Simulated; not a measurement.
Reactions of CH4ClFO2Sn, SMILES `C[O][Sn]([OH])([F])[Cl]`.

Isolated molecules relaxed with PBE0-D4/def2-TZVP; ΔE leaves out vibrations. CBS: MP2 limit from def2 TZ/QZ plus the TZ coupled-cluster correction, frozen cores. This one scheme is used for every species. DFT in def2-TZVPP. Elements past krypton have def2 core potentials. For Br, Ga, Se, Sn outer-core shells are correlated without core-valence functions, which leaves a few kJ/mol of doubt a bond. Scalar relativity is left out up to krypton. Each species was taken in one conformer, which may not be the lowest.

| reaction | CCSD(T)/CBS(def2) (kJ/mol) |
| --- | --- |
| `C[O][Sn]([OH])([F])[Cl]` + `NC[SeH]` → `C[Se]CN` + `[OH][Sn]([OH])([F])[Cl]` | -71 |
| `C[O][Sn]([OH])([F])[Cl]` + `[OH][SnH2][Cl]` → `C[O][Sn]([OH])([Cl])[Cl]` + `[OH][SnH2][F]` | ? |
| `C[O][Sn]([OH])([F])[Cl]` + `OB(F)F` → `[OH][Sn]([OH])([F])[Cl]` + `COB(F)F` | -3 |
| `C[O][Sn]([OH])([F])[Cl]` + `[CH3][AlH][Cl]` → `[CH3][Sn]([OH])([F])[Cl]` + `C[O][AlH][Cl]` | -126 |
| `C[O][Sn]([OH])([F])[Cl]` + `N#CCBr` → `[OH][Sn]([F])([Cl])[Br]` + `COCC#N` | -66 |
| `C[O][Sn]([OH])([F])[Cl]` + `CCCC(=O)N(C)C` → `C[O][Sn]([F])([Cl])[N](C)C` + `CCCC(=O)O` | 32 |
| `C[O][Sn]([OH])([F])[Cl]` + `OC[SiH2]F` → `COC[SiH2]F` + `[OH][Sn]([OH])([F])[Cl]` | ? |
| `C[O][Sn]([OH])([F])[Cl]` + `[CH3][AlH][S]C` → `C[O][SnH]([OH])[Cl]` + `C[S][Al]([CH3])[F]` | -141 |
| `C[O][Sn]([OH])([F])[Cl]` + `[F][Al]1[CH2][GaH]1` → `C[O][Sn]([OH])([F])[F]` + `[Cl][Al]1[CH2][GaH]1` | ? |
| `C[O][Sn]([OH])([F])[Cl]` + `B[SiH2][SiH3]` → `C[O][SnH]([F])[Cl]` + `B[SiH](O)[SiH3]` | -55 |

(1) Fill in the missing values. (An estimate is asked.)

Largest T1 diagnostic: 0.015, for `[F][Al]1[CH2][GaH]1`.

## Answers

(1) Computed: `C[O][Sn]([OH])([F])[Cl]` + `[OH][SnH2][Cl]` → `C[O][Sn]([OH])([Cl])[Cl]` + `[OH][SnH2][F]`: -3.3 kJ/mol; `C[O][Sn]([OH])([F])[Cl]` + `OC[SiH2]F` → `COC[SiH2]F` + `[OH][Sn]([OH])([F])[Cl]`: -11.6 kJ/mol; `C[O][Sn]([OH])([F])[Cl]` + `[F][Al]1[CH2][GaH]1` → `C[O][Sn]([OH])([F])[F]` + `[Cl][Al]1[CH2][GaH]1`: +57.7 kJ/mol.

Wall times of runs on species here (5 to 21 atoms): PBE0-D4/def2-TZVPP single point (29 runs), 0.75 to 7.5 s each on 2 to 4 threads, plus one NVIDIA H100 GPU for 5 of the runs; PBE0-D4/def2-TZVP vibrational analysis (21 runs), 20 s to 5.5 min each on 2 to 4 threads, plus one NVIDIA H100 GPU for one of the runs. They ran on various AMD EPYC, Arm Neoverse and Intel Xeon processors (where recorded). Some hosts and some GPUs were shared, so the times are rough. The program was a development build.
